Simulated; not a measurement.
Reaction (ligand exchange at the Si–C bond): `F[SiH2]NC[SiH3]` + `[OH][Ga]([OH])[OH]` → `[OH][Ga]([OH])[O][SiH3]` + `CN[SiH2]F`

Isolated molecules relaxed with PBE0-D4/def2-TZVP; ΔE leaves out vibrations. CCSD(T)/CBS adds triple-zeta CCSD(T) − MP2 to the extrapolated MP2 energy (def2 sets, frozen cores). For Ga outer-core shells are correlated without core-valence functions, which leaves a few kJ/mol of doubt a bond. Scalar relativity is left out up to krypton. Each species was taken in one conformer, which may not be the lowest.

`F[SiH2]NC[SiH3]`:

```xyz
13

F     0.935    2.421   -0.891
Si   -0.276    1.405   -1.168
N     0.159   -0.234   -1.162
C     0.505   -1.067   -0.023
Si   -0.244   -0.588    1.646
H    -1.249    1.653   -0.082
H    -0.784    1.717   -2.522
H     0.470   -0.622   -2.040
H     1.593   -1.123    0.131
H     0.172   -2.097   -0.201
H    -1.729   -0.603    1.602
H     0.230   -1.612    2.615
H     0.220    0.751    2.093
```

`[OH][Ga]([OH])[OH]`:

```xyz
7

O    -0.001    1.684   -0.557
Ga    0.001    0.000    0.000
O     0.584   -1.288   -1.071
O    -0.583   -0.396    1.628
H     0.333    1.787   -1.451
H     0.541   -2.160   -0.672
H    -0.875    0.373    2.122
```

`[OH][Ga]([OH])[O][SiH3]`:

```xyz
10

O     1.899   -1.023    0.628
Ga    1.085    0.086   -0.484
O     1.971    0.886   -1.793
O    -0.642    0.393   -0.277
Si   -1.851   -0.067    0.723
H     2.835   -1.130    0.442
H     1.418    1.462   -2.325
H    -3.101    0.600    0.275
H    -2.048   -1.542    0.683
H    -1.566    0.334    2.128
```

`CN[SiH2]F`:

```xyz
10

C     0.332   -0.874    1.053
N    -0.343    0.259    0.454
Si   -0.266    0.698   -1.180
F     1.101    1.416   -1.620
H     1.269   -0.598    1.551
H    -0.310   -1.375    1.783
H     0.575   -1.604    0.278
H    -0.676    0.936    1.121
H    -1.347    1.675   -1.441
H    -0.337   -0.533   -2.000
```

```csv
species,CCSD(T)/def2-TZVPP energy (Eh)
`F[SiH2]NC[SiH3]`,-775.44168
`[OH][Ga]([OH])[OH]`,-2150.77409
`[OH][Ga]([OH])[O][SiH3]`,-2441.06672
`CN[SiH2]F`,-485.19506
```

**Question.** Work out ΔE.

**Answer.** ΔE = (-2441.06672) + (-485.19506) − (-775.44168) − (-2150.77409) = -0.04601 Eh = -120.8 kJ/mol. CCSD(T)/CBS gives -118.9 kJ/mol.

Largest T1 diagnostic among the species: 0.014.

In def2-TZVPP, CCSD(T) changes the Hartree–Fock value by +29.5 kJ/mol (the triples alone add +3.9 kJ/mol) and MP2 changes it by +27.6 kJ/mol. The D4 term adds +5.3 kJ/mol with B3LYP and +2.8 kJ/mol with PBE0; it sums over pairs of atoms, weighted by their polarisabilities, and B3LYP, whose exchange is more repulsive, gets the larger term.

B3LYP here is the variant with VWN-RPA as its local correlation; programs differ in this.

Wall-clock times of runs on species here (7 to 13 atoms): PBE0-D4/def2-TZVPP single point (4 runs), 2.2 to 5.5 s each on 2 to 4 threads; CCSD(T)/def2-TZVPP single point (4 runs), 3.9 to 86 s each on 2 to 4 threads, plus one NVIDIA H100 GPU for 3 of the runs; PBE0-D4/def2-TZVP relaxation (4 runs), 14 to 42 s each on 2 to 4 threads, plus one NVIDIA H100 GPU for one of the runs; PBE0-D4/def2-TZVP vibrational analysis (2 runs), 92 s to 3.2 min each on 2 threads. They ran on AMD EPYC 7R13 or Intel Xeon 6975P-C. The hosts and some GPUs were shared with other jobs. The program was a development build.
